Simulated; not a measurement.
An input meant for Mg2Te2 (charge 0, singlet).

```yaml
crystal:
  periodic: [false, false, false]
  atoms:
    - {symbol: Mg, position_ang: [2.588489, -0.706508, -1.524843]}
    - {symbol: Mg, position_ang: [-2.588517, 0.706484, 1.524789]}
    - {symbol: Te, position_ang: [-0.503581, -4.775410, 1.357695]}
    - {symbol: Te, position_ang: [0.503609, 4.775412, -1.357641]}
basis:
  gaussian: {orbitals: def2-SVPD, nuclear_model: gaussian}
hamiltonian: {xc: {name: BHLYP}}
accuracy: high
scf: {omitted_lower_state_checks: [starts]}
output: {forces: true}
```

```sh
$ dft run in.yaml --threads 4 --pin off --events-out ev --progress --plain --max-ram 4787MiB
```

Shortened log:

```
Functional definition: BHLYP
2429 factors; integrals over basis functions are off by at most 2.4e-8 eV
mean field evaluation 1: about -25433.9326 eV, gradient 4.1e1 eV
mean field evaluation 2: about -25216.5564 eV, gradient 1.4e2 eV
mean field evaluation 4: about -25460.6226 eV, gradient 1.2e1 eV
mean field evaluation 8: about -25457.5426 eV, gradient 2.8e1 eV
mean field evaluation 16: about -25463.1598 eV, gradient 6.7e-1 eV
mean field -25463.18125197 eV, -935.7546514458 hartree, gradient 8.6e-8 eV, S^2 0.000000; 0 other end points of the search recorded, 0 dependent functions left out
reference -25463.18128103 eV, -935.7546525137 hartree; 36, 36 occupied and 76, 76 virtual orbitals, 2429 factors
Total energy: -25463.18128103 eV, -935.7546525137 hartree
Atom 0 at     2.588489    -0.706508    -1.524843 Å, force    -0.026022     0.057419     0.004463 eV/Å
Atom 1 at    -2.588517     0.706484     1.524789 Å, force     0.026023    -0.057419    -0.004462 eV/Å
Atom 2 at    -0.503581    -4.775410     1.357695 Å, force    -0.019909     0.069845    -0.002184 eV/Å
Atom 3 at     0.503609     4.775412    -1.357641 Å, force     0.019908    -0.069845     0.002182 eV/Å
Dipole moment:    -0.000004     0.000001    -0.000006 e Å
Checks for a lower state left out: starts
```

In this input the geometry is stretched to more than twice its size. The calculation finished and met its thresholds. The result belongs to that input, not to the species as meant.

In the def2 sets Te takes a core potential; there is no spin–orbit coupling.

The run behind this (4 atoms in its input) took 23 s on 4 threads of Arm Neoverse V1. The host was shared, so the time is rough. The program was a development build.
